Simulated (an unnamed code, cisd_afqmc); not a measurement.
Species: HI, charge 1, doublet. HI+ (parent SMILES I, doublet).
B3LYP-D3(BJ)/def2-TZVP minimum from the unnamed code:
```xyz
2

I      0.0000     0.0000    -0.0303
H      0.0000     0.0000     1.6079
```
Charge +1, spin multiplicity 2.

Total energies in def2-SVP, 7 correlated electrons, 9 frozen orbitals. Open shells are spin-unrestricted; no spin-orbit coupling. Correlated methods leave the cores frozen (noble-gas shells, and filled d and f shells in the p block). Past Kr the def2 sets carry scalar-relativistic core potentials. AFQMC is phaseless with a CISD trial state; ± is one standard error, without the phaseless bias. Outlying blocks are dropped, and bars are widened where a walk drifts. Over all cases where full CI ran beside it in this data, AFQMC minus full CI had a median of +0.1 mEh and passed +0.4 mEh in a tenth of the cases. Spin-orbit terms, left out, reach several kcal/mol for Br and I, and more for heavier atoms. The spin of HI+ (parent SMILES I, doublet) was assumed, and the state is the lowest solution found for it.

The bar of a AFQMC/CISD walk is widened from 0.09 to 0.11 mEh, since its error had not levelled off in the blocking analysis, or few joins of blocks were possible.

```csv
method,program,energy (Eh),minus CCSDTQ (mEh)
HF,unnamed code,-296.87597,106.01
MP2,unnamed code,-296.96213,19.85
CCSD,unnamed code,-296.97981,2.17
CCSD(T),unnamed code,-296.98153,0.45
CCSDT(Q),unnamed code,-296.98197,0.02
CCSDTQ,unnamed code,-296.98198,0.00
AFQMC/CISD,cisd_afqmc,-296.9818 ± 0.0001,0.2 ± 0.1
```

Rough core times of the unnamed code's runs on a shared machine: CCSD(T) under 20 s, CCSDT(Q) under 20 s, CCSDTQ 30 s.
